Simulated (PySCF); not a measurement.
Isomers of C4H6F3P.

All values: PBE0/pcSseg-1 (PySCF) at GFN2-xTB geometries, gas phase, one conformer each.

(1) Rank by the highest IAO charge on any atom, highest value first.
A. `[CH3:1]/[CH:2]=[P:3]/[CH2:4][C:5]([F:6])([F:7])[F:8]` with C2–P3–C4–C5 86°
B. `C(C)(=PC(F)(F)F)C`
C. `[CH3:1][P:2]([CH3:3])[C:4]([F:5])=[C:6]([F:7])[F:8]` with C1–P2–C4–F5 50°
D. `[CH3:1][CH2:2][PH:3][C:4]([F:5])=[C:6]([F:7])[F:8]` with C1–C2–P3–C4 52°, C2–P3–C4–F5 -111°

(2) Rank by the lowest IAO charge on any atom, lowest value first.
A. `[CH3:1][CH2:2][PH:3][C:4]([F:5])=[C:6]([F:7])[F:8]` with C1–C2–P3–C4 52°, C2–P3–C4–F5 -111°
B. `[CH3:1][P:2]([CH3:3])[C:4]([F:5])=[C:6]([F:7])[F:8]` with C1–P2–C4–F5 50°
C. `[H]/[P:4]=[C:3](\[CH2:2][CH3:1])[C:5]([F:6])([F:7])[F:8]` with C1–C2–C3–P4 90°
D. `[CH3:1]/[CH:2]=[P:3]/[CH2:4][C:5]([F:6])([F:7])[F:8]` with C2–P3–C4–C5 86°

(3) Rank by LUMO energy, highest first.
A. `[CH3:1]/[CH:2]=[P:3]/[CH2:4][C:5]([F:6])([F:7])[F:8]` with C2–P3–C4–C5 86°
B. `[CH3:1][CH2:2]/[CH:3]=[P:4]\[C:5]([F:6])([F:7])[F:8]` with C1–C2–C3–P4 -112°
C. `[F:1][C:2]([F:3])([F:4])[P:5]1[CH2:6][CH2:7][CH2:8]1` with C2–P5–C6–C7 87°, P5–C6–C7–C8 9°, C6–C7–C8–P5 -9°, C2–P5–C8–C7 -87°
D. `CC(C)=PC(F)(F)F`
E. `[H]/[P:4]=[C:3](\[CH2:2][CH3:1])[C:5]([F:6])([F:7])[F:8]` with C1–C2–C3–P4 90°
F. `[CH3:1][CH2:2][PH:3][C:4]([F:5])=[C:6]([F:7])[F:8]` with C1–C2–P3–C4 52°, C2–P3–C4–F5 -111°

## Answers

(1) A (+0.808 e), B (+0.624 e), C (+0.526 e), D (+0.501 e).

(2) B (-0.613 e), D (-0.490 e), A (-0.427 e), C (-0.411 e).

(3) C (0.03 eV), F (-0.15 eV), A (-1.70 eV), D (-1.94 eV), B (-2.10 eV), E (-2.42 eV).

All values together:

```
              SMILES  μ (D)  HOMO (eV)  LUMO (eV)  lowest IAO charge (e)  highest IAO charge (e)  lowest Hirshfeld charge (e)  highest Hirshfeld charge (e)
     CC/C=P\C(F)(F)F   2.80      -7.84      -2.10             -0.410 (C)              +0.623 (C)                   -0.111 (C)                    +0.205 (C)
       CCPC(F)=C(F)F   2.07      -6.93      -0.15             -0.427 (C)              +0.501 (C)                   -0.121 (C)                    +0.142 (C)
     C/C=P/CC(F)(F)F   2.61      -7.41      -1.70             -0.490 (C)              +0.808 (C)                   -0.145 (C)                    +0.253 (C)
     CP(C)C(F)=C(F)F   1.82      -7.31       0.08             -0.613 (C)              +0.526 (P)                   -0.168 (C)                    +0.154 (P)
     CC(C)=PC(F)(F)F   3.34      -7.39      -1.94             -0.437 (C)              +0.624 (C)                   -0.125 (C)                    +0.203 (C)
      FC(F)(F)P1CCC1   2.65      -7.38       0.03             -0.439 (C)              +0.623 (C)                   -0.115 (C)                    +0.207 (C)
[H]/P=C(\CC)C(F)(F)F   2.94      -7.99      -2.42             -0.411 (C)              +0.799 (C)                   -0.116 (C)                    +0.248 (C)
```

Conformers: `[CH3:1][CH2:2]/[CH:3]=[P:4]\[C:5]([F:6])([F:7])[F:8]` with C1–C2–C3–P4 -112°; `[CH3:1][CH2:2][PH:3][C:4]([F:5])=[C:6]([F:7])[F:8]` with C1–C2–P3–C4 52°, C2–P3–C4–F5 -111°; `[CH3:1]/[CH:2]=[P:3]/[CH2:4][C:5]([F:6])([F:7])[F:8]` with C2–P3–C4–C5 86°; `[CH3:1][P:2]([CH3:3])[C:4]([F:5])=[C:6]([F:7])[F:8]` with C1–P2–C4–F5 50°; `[F:1][C:2]([F:3])([F:4])[P:5]1[CH2:6][CH2:7][CH2:8]1` with C2–P5–C6–C7 87°, P5–C6–C7–C8 9°, C6–C7–C8–P5 -9°, C2–P5–C8–C7 -87°; `[H]/[P:4]=[C:3](\[CH2:2][CH3:1])[C:5]([F:6])([F:7])[F:8]` with C1–C2–C3–P4 90°.

Timing: 7 timed runs behind this (PBE0/pcSseg-1 NMR shielding; inputs of 14 atoms) took 22 to 67 s of wall time each (median 24 s), on one thread of Arm Neoverse V1 or Arm Neoverse V2 (where recorded). Some hosts were shared with other jobs.
